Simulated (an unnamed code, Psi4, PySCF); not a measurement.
C$_{5}$H$_{9}$NO, charge -1, doublet, geometry from GFN2-xTB (a state made from the parent by changing its charge; the spin is typed, not shown lowest) (in this run its highest filled SCF level lies above zero, so its values depend strongly on the basis, on diffuse functions most of all). Base run: PySCF with HF/STO-3G.

Here is a job for PySCF.
```python
from pyscf import gto, scf

mol = gto.Mole()
mol.atom = '''
    C     2.018992   -0.191536   -0.054440
    N     0.740083    0.431569    0.145771
    C     0.150993    1.013939   -1.031023
    C    -1.351483    1.021640   -0.757167
    C    -1.557382   -0.302166   -0.035183
    C    -0.285429   -0.442119    0.812023
    O     0.082980   -1.563523    1.345880
    H     2.831873    0.547716   -0.004420
    H     2.099908   -0.723172   -1.024026
    H     2.129662   -0.923216    0.748247
    H     0.358338    0.412161   -1.945330
    H     0.549190    2.027942   -1.215972
    H    -1.595673    1.852430   -0.090900
    H    -1.937897    1.124057   -1.677089
    H    -2.458995   -0.304528    0.588263
    H    -1.674977   -1.124738   -0.771470
'''
mol.basis = 'sto-3g'
mol.charge = -1
mol.spin = 1
mol.verbose = 4
mol.build()

mf = scf.UHF(mol)
mf.kernel()
```

The same geometry, method and basis name were run in the unnamed code and Psi4 and PySCF, at each program's defaults and at the settings that a row names. The base is PySCF at its defaults. Differences at the defaults can come from grids, fitting, cores and function types together.

```tsv
code and settings	ΔE vs base (mEh)	basis functions	E (Eh)	SCF cycles
PySCF, defaults (exact integrals, spherical functions)	0.000	44	-319.64148	16
Psi4, defaults (density fitting with its default set, spherical functions)	-0.735	44	-319.64222	12
unnamed code, defaults (factorised integrals, spherical functions)	0.043	44	-319.64144	-
PySCF, density fitting with def2-universal-jkfit	-0.735	44	-319.64222	16
Psi4, exact integrals, spherical functions	0.000	44	-319.64148	18
unnamed code, high accuracy	0.000	44	-319.64148	-
```

Open shells are given as the SCF converged; they aren't shown to be the lowest states, and a large step between rows can be another state.
